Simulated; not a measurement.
## Worked example: C4H9Br + NaNH2 → C4H11N + NaBr

Gas-phase species: C4H9Br (1-bromobutane) `CCCCBr`, singlet; NaNH2 `[NH2][Na]`, singlet; C4H11N (butylamine) `CCCCN`, singlet; NaBr, singlet. The partners trade Br for NH2: C–Br and Na–NH2 bonds give way to C–NH2 and Na–Br.

Shapes, held fixed at every level: PBE0-D4/def2-TZVP. Flexible molecules stand in one conformer, not always the lowest. Programs: an electronic-structure code. Electronic energies: no zero-point or thermal term.

At CCSD(T)/def2-TZVPP; 1 Eh = 2625.50 kJ/mol:

```
species   energy (Eh)
 C4H9Br  -2730.266627
  NaNH2   -217.894701
 C4H11N   -213.422660
   NaBr  -2734.820623
```

Question: Work out ΔE of the reaction at this level.

Answer: 
1. Products less reactants: (-213.422660) + (-2734.820623) − [(-2730.266627) + (-217.894701)] = -0.081955 Eh = -215.2 kJ/mol.

Other levels give -260.3 (HF/def2-TZVPP) to -210.4 kJ/mol (MP2/def2-TZVPP). No measured value is set beside it here. Relativity is left out for Br. Outer-core shells of Br, Na are correlated, in sets that cover them unevenly.

Run times: 23 timed runs behind this (inputs of 2 to 16 atoms) took 0.55 s to 2.9 min of wall time each (median 3.3 s), on 2 to 4 threads of AMD EPYC 7R13 or Intel Xeon 6975P-C (where recorded), plus one NVIDIA H100 GPU for 6 of the runs. Some hosts and some GPUs were shared, and the program was a development build.
